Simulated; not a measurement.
The gradient vanishes at this geometry of [W(O)F3]+.

```xyz
5

W     -0.0265    -0.0230     0.1239
O      1.0610     0.2189    -1.3810
F      1.1804    -0.6719     1.3040
F     -1.2258    -0.7768    -1.0262
F     -0.9891     1.2528     0.9793
```
Charge +1, spin multiplicity 3.

Q: A frequency calculation with PBE/def2-TZVP with def2 ECPs, unrestricted follows. What does it show?

A: Minimum. Vibrational wavenumbers (cm⁻¹): 58, 132, 165, 179, 218, 659, 741, 758, 759. At this level the state lies 96.6 kcal/mol above the end found at multiplicity 1. At this point <S²> = 2.00. Spin–orbit coupling is left out, which matters for heavy atoms.
